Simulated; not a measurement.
Problem. These are the eigenvalues of the occupied orbitals of an atom or ion with whole-number occupations (eV). Calculated with a radial shooting solver on a logarithmic mesh with Libxc functionals: scalar-relativistic Kohn-Sham, LDA (Slater exchange, VWN5 correlation), spin-polarised, spherical densities, finite nucleus; Fermi nuclear charge, rms radius of each element as measured or else 0.836 A^(1/3) + 0.57 fm.

| orbital | eigenvalue |
|---|---|
| 1s up | -110122.7 |
| 1s down | -110118.2 |
| 2s up | -22916.17 |
| 2s down | -22913.37 |
| 2p up | -19775.75 |
| 2p down | -19772.01 |
| 3s up | -7949.492 |
| 3s down | -7945.346 |
| 3p up | -7061.215 |
| 3p down | -7056.602 |
| 3d up | -6281.076 |
| 3d down | -6276.911 |
| 4s up | -3864.289 |
| 4s down | -3847.082 |
| 4p up | -3530.309 |

Which element is it, and in what charge state? The configuration may be excited. Open shells, if any, are filled with parallel spins first.

Solution. Z = 89, actinium, charge +56: Ac56+ in [Ar] 3d10 4s2 4p3. The list shows which subshells hold electrons but not how many an open one holds; the 1s level, -4046.9 hartree, gives Z - s = 90.0 by -(Z - s)^2/2, which with screening and relativity narrows Z to a few neighbours, and the depths of the outer levels then fix element, charge and occupations together.

The calculation behind this needed 0.15 s of wall time on one thread (processor not recorded).
